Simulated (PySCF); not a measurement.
Some computed properties have been withheld. Give your best values.

Species: (Me2Al-mu-PSiH3)2, C4H24Al2P2Si4.
Geometry (PBE0-D3(BJ)/def2-SVP, Å), atoms numbered from 1 in this order:
```
atom  x, y, z in Å
Al1   -0.513    0.177    1.712
C2     0.915    0.745    2.936
C3    -2.367   -0.212    2.234
P4     0.355   -1.608    0.264
Si5    2.198   -2.625    1.022
Si6   -1.164   -3.193   -0.169
Al7    0.703   -0.108   -1.649
C8     2.613    0.342   -1.755
C9    -0.425   -0.653   -3.163
P10   -0.449    1.594   -0.298
Si11   0.689    3.504   -0.044
Si12  -2.486    2.103   -1.069
H13    1.868    0.936    2.414
H14    0.641    1.670    3.471
H15    1.110   -0.025    3.702
H16   -2.401   -1.052    2.948
H17   -2.831    0.656    2.732
H18   -3.005   -0.482    1.376
H19    1.885   -3.425    2.245
H20    3.188   -1.562    1.358
H21    2.762   -3.532   -0.022
H22   -1.462   -3.980    1.065
H23   -2.400   -2.502   -0.641
H24   -0.666   -4.117   -1.232
H25    2.792    1.166   -2.468
H26    3.026    0.652   -0.781
H27    3.202   -0.523   -2.103
H28   -0.472    0.140   -3.929
H29   -0.019   -1.554   -3.655
H30   -1.461   -0.882   -2.865
H31    0.005    4.393    0.942
H32    0.807    4.218   -1.350
H33    2.047    3.145    0.458
H34   -3.217    0.816   -1.260
H35   -2.388    2.823   -2.373
H36   -3.220    2.957   -0.088
```

```tsv
property	level	value
rotational constants A, B, C	PBE0-D3(BJ)/def2-SVP	0.398, 0.259, 0.258 GHz
dipole moment	B3LYP/def2-SVPD	0.19 D
HOMO energy	B3LYP/def2-SVPD	-6.70 eV
LUMO energy	B3LYP/def2-SVPD	-0.91 eV
lowest singlet excitation	TDDFT B3LYP/def2-SVPD	?
strongest line among the 15 lowest singlet transitions	TDDFT B3LYP/def2-SVPD	S14 at 6.09 eV (203 nm, f = 0.115)
lowest triplet excitation (Tamm–Dancoff)	TDA B3LYP/def2-SVPD	?
static isotropic polarisability	B3LYP/def2-SVPD	279.4 au
electronic spatial extent ⟨r²⟩ about the centre of nuclear charge	B3LYP/def2-SVPD	?
13C chemical shifts (computed TMS as zero) by class	GIAO B3LYP/pcSseg-1 (pcSseg-2 on Al)	?
1H chemical shifts (computed TMS as zero) by class	GIAO B3LYP/pcSseg-1 (pcSseg-2 on Al)	4.14 (H19/H20/H21/H22/H23/H24/H31/H32/H33/H34/H35/H36), -0.39 (H13/H14/H15/H16/H17/H18/H25/H26/H27/H28/H29/H30) ppm
isotropic shieldings of nuclei other than C and H, by class	GIAO B3LYP/pcSseg-1 (pcSseg-2 on Al)	384 (Al1/Al7), 415 (Si5/Si6/Si11/Si12), 610 (P4/P10) ppm
```

Gas-phase values; electronic properties from PySCF, density fitting. One conformer (not necessarily the lowest) at the PBE0-D3(BJ)/def2-SVP geometry, without solvent or vibrations. NMR classes are plain means over equivalent atoms (diastereotopic ones count apart unless rotation or inversion swaps them), as if these changed places fast; in this geometry the members of some classes differ.

(1) What are the 13C chemical shifts (computed TMS as zero) by class?

(2) Give the lowest singlet excitation.

(3) The electronic spatial extent ⟨r²⟩ about the centre of nuclear charge?

(4) Give the lowest triplet excitation (Tamm–Dancoff).

## Answers

(1) -9.9 (C2/C3/C8/C9) ppm.

(2) 4.94 eV (251 nm, f = 0.001).

(3) 5594 bohr².

(4) 4.73 eV.

With B = h/(8π²I), that is 505.379 GHz u Å² over I, the principal moments of inertia are 1270.4, 1949.2 and 1959.5 u Å² (most abundant isotopes); the inertial defect Ic − Ia − Ib is -1260.1 u Å² (zero for a rigid planar frame, negative otherwise). The vertical singlet–triplet gap S1 − T1 is 0.21 eV (TDDFT singlet less Tamm–Dancoff triplet; S1: HOMO→LUMO, weight 0.98; T1: HOMO→LUMO, weight 0.95). The largest Löwdin shares of the LUMO are 0.17 on P4, 0.17 on P10, 0.08 on Si11 and 0.08 on Si5. The polarisability is 41.40 Å³ as a volume (1 au = 0.148185 Å³), or 1.75 au for each of the 160 electrons. The 15 singlets span 4.94 to 6.11 eV, and their oscillator strengths add up to 0.25.

Wall-clock times with 36 atoms in the input: B3LYP/pcSseg-1 Al:pcSseg-2 NMR shielding, 2.2 min; TDDFT B3LYP/def2-SVPD, 3.7 min; PBE0-D3(BJ)/def2-SVP geometry optimisation, 6.9 min. They ran on 2 threads of Intel Xeon 6975P-C. Each time covers all that its run computed. The hosts were shared with other jobs.
